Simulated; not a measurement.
Reactions of CH$_{5}$ClGeOSe (`C[O][GeH]([Cl])[SeH]`).

Calculated with an electronic-structure code (gas phase, PBE0-D4/def2-TZVP geometries, no zero-point term in ΔE). CCSD(T)/CBS adds triple-zeta CCSD(T) − MP2 to the extrapolated MP2 energy (def2 sets, frozen cores). This one scheme is used for every species. Functionals use def2-TZVPP. B3LYP here is the variant with VWN-RPA as its local correlation; programs differ in this. def2 core potentials past Kr. For Ge, In, Se outer-core shells are correlated without core-valence functions, which leaves a few kJ/mol of doubt a bond. Scalar relativity is left out up to krypton. One conformer a species, not always the lowest.

```csv
reaction,CCSD(T)/CBS(def2) (eV)
`C[O][GeH]([Cl])[SeH]` + CH₃OH → `C[O][GeH]([Cl])[O]C` + H₂Se,0.19
`C[O][GeH]([Cl])[SeH]` + `F[SiH](F)[SeH]` → `F[Si](F)([SeH])[SeH]` + `C[O][GeH2][Cl]`,?
`C[O][GeH]([Cl])[SeH]` + `[InH3]` → `[SeH][InH2]` + `C[O][GeH2][Cl]`,-0.56
`C[O][GeH]([Cl])[SeH]` + NH₃ → `C[O][GeH]([NH2])[Cl]` + H₂Se,0.51
`C[O][GeH]([Cl])[SeH]` + `C[SiH2]F` → `C[SiH](F)[SeH]` + `C[O][GeH2][Cl]`,?
`C[O][GeH]([Cl])[SeH]` + H₂Se → `[SeH][SeH]` + `C[O][GeH2][Cl]`,0.81
`C[O][GeH]([Cl])[SeH]` + `C=O` → `O=C[SeH]` + `C[O][GeH2][Cl]`,0.81
`C[O][GeH]([Cl])[SeH]` + `FCS` → `FC(S)[SeH]` + `C[O][GeH2][Cl]`,1.33
```

Problem. Fill in the missing values. (Best estimate.)

Solution. Computed: `C[O][GeH]([Cl])[SeH]` + `F[SiH](F)[SeH]` → `F[Si](F)([SeH])[SeH]` + `C[O][GeH2][Cl]`: +0.11 eV; `C[O][GeH]([Cl])[SeH]` + `C[SiH2]F` → `C[SiH](F)[SeH]` + `C[O][GeH2][Cl]`: +0.05 eV.

Largest T1 diagnostic: 0.015, for `C=O`.

Wall times of runs on species here (3 to 13 atoms): PBE0-D4/def2-TZVPP single point (18 runs), 0.35 to 8.5 s each on 2 to 4 threads, plus one NVIDIA H100 GPU for one of the runs; PBE0-D4/def2-TZVP vibrational analysis (15 runs), 4 s to 4.3 min each on 2 to 4 threads. They ran on various AMD EPYC, Arm Neoverse and Intel Xeon processors (where recorded). Some hosts and some GPUs were shared, so the times are rough. The program was a development build.
